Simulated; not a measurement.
Consider the ligand exchange at the Si–C bond: `F[Si@H](Cl)[C@H]1BO1` + `BCS` → `BCS[SiH](F)Cl` + `B1CO1`.

Program: an electronic-structure code. Geometries: PBE0-D4/def2-TZVP. ΔE: electronic, gas phase. CBS: MP2 limit from def2 TZ/QZ plus the TZ coupled-cluster correction, frozen cores. One conformer a species, not always the lowest. Close contacts that the SMILES don't draw, and that count in the energies: S···B 2.11 Å in `BCS[SiH](F)Cl`.

`F[Si@H](Cl)[C@H]1BO1`:

Cartesian coordinates in Å:
```
F 0.443 1.943 -1.475
Si -0.173 0.521 -1.121
Cl -2.140 0.550 -1.659
C -0.089 0.181 0.689
B 0.388 -1.139 1.272
O 1.301 -0.184 1.194
H 0.551 -0.494 -1.910
H -0.592 0.878 1.359
H 0.310 -2.256 1.652
```

`BCS`:

Cartesian coordinates in Å:
```
B -0.854 0.580 -0.153
C 0.432 -0.233 -0.437
S 1.442 -0.806 0.953
H -1.315 0.688 0.946
H -1.427 1.079 -1.079
H 1.078 0.319 -1.129
H 0.085 -1.100 -1.025
H 0.559 -0.526 1.924
```

`BCS[SiH](F)Cl`:

```xyz
11

B     0.200    0.860    1.174
C     0.789   -0.573    1.182
S    -0.929   -0.795    0.513
Si   -0.743   -0.128   -1.512
F    -1.688   -1.098   -2.343
Cl    1.153   -0.334   -2.211
H    -0.322    1.319    2.144
H     0.419    1.555    0.217
H     1.527   -0.905    0.459
H     0.819   -1.143    2.107
H    -1.226    1.242   -1.729
```

`B1CO1`:

Z-matrix (Å, degrees):
```
C
O 1 1.500
B 1 1.510 2 52.3
H 1 1.086 2 112.6 3 -114.3
H 1 1.086 2 112.6 3 114.3
H 3 1.183 1 159.3 2 180.0
```

```
               species  MP2/def2-QZVPP energy (Eh)
`F[Si@H](Cl)[C@H]1BO1`                  -988.43404
                 `BCS`                  -463.50819
       `BCS[SiH](F)Cl`                 -1312.24404
               `B1CO1`                  -139.73561
```

**Question.** Work out ΔE.

**Answer.** ΔE = (-1312.24404) + (-139.73561) − (-988.43404) − (-463.50819) = -0.03742 Eh = -98.2 kJ/mol. CCSD(T)/CBS gives -87.9 kJ/mol.

Largest T1 diagnostic among the species: 0.016.

The D4 term adds −10.5 kJ/mol with B3LYP and −5.4 kJ/mol with PBE0; it sums over pairs of atoms, weighted by their polarisabilities, and B3LYP, whose exchange is more repulsive, gets the larger term. In def2-TZVPP, CCSD(T) changes the Hartree–Fock value by −44.6 kJ/mol (the triples alone add −9.2 kJ/mol) and MP2 changes it by −56.3 kJ/mol. From PBE to PBE0 (25 % exact exchange), in def2-TZVPP and without D4, ΔE moves by +4.5 kJ/mol.

B3LYP here is the variant with VWN-RPA as its local correlation; programs differ in this.

Wall times of runs on species here (6 to 11 atoms): PBE0-D4/def2-TZVPP single point (4 runs), 1.1 to 6 s each; MP2/def2-QZVPP single point (4 runs), 5.5 to 35 s each; PBE0-D4/def2-TZVP relaxation (4 runs), 10 to 80 s each; PBE0-D4/def2-TZVP vibrational analysis (3 runs), 29 s to 4.2 min each; CCSD(T)/def2-TZVPP single point (4 runs), 8 s to 6.4 min each. They ran on 2 to 4 threads of Arm Neoverse V1 or Arm Neoverse V2. The hosts were shared, and the program was a development build.
